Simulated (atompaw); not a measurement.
# u(r) = r·R(r): atom against pseudo-atom (Md)

Columns: radius, all-electron u(r) and pseudo u(r) of the 7p shell (level -1.76 eV) of mendelevium in the configuration [Xe] 4f14 5d10 5f13 6s2 6p6 6d0 7s1.75 7p0; PBEsol, scalar-relativistic, PAW (atompaw) scheme, atompaw 4.2.0.5.

```csv
r (bohr),all-electron,pseudo
0.115,0.0432,-0.0143
0.231,-0.0730,-0.0562
0.346,0.0102,-0.1211
0.462,0.0972,-0.2036
0.577,0.0927,-0.2944
0.692,0.0293,-0.3858
0.808,-0.0487,-0.4698
0.923,-0.1139,-0.5373
1.038,-0.1573,-0.5832
1.154,-0.1786,-0.6037
1.269,-0.1807,-0.5968
1.385,-0.1678,-0.5637
1.500,-0.1443,-0.5078
1.615,-0.1135,-0.4340
1.731,-0.0776,-0.3472
1.846,-0.0394,-0.2551
1.962,0.0004,-0.1622
2.077,0.0397,-0.0751
2.192,0.0783,0.0035
2.308,0.1160,0.0721
2.423,0.1516,0.1290
2.538,0.1853,0.1757
2.654,0.2173,0.2143
2.769,0.2468,0.2463
2.885,0.2745,0.2745
3.000,0.2998,0.2998
```

Q: How many radial nodes do the two functions have?

A: The all-electron 7p function has n − l − 1 = 5 (the table is too coarse to show those close to the nucleus); the pseudo-wave has 1, since 1 lower shell of the same l stays in the valence.

Q: Is the pseudo-wave norm-conserving?

A: No, it belongs to a PAW set: the norm inside the radius is not constrained, and the difference is carried by the augmentation charge.

The atompaw run behind this took 11 s (wall time) on one thread (processor not recorded).
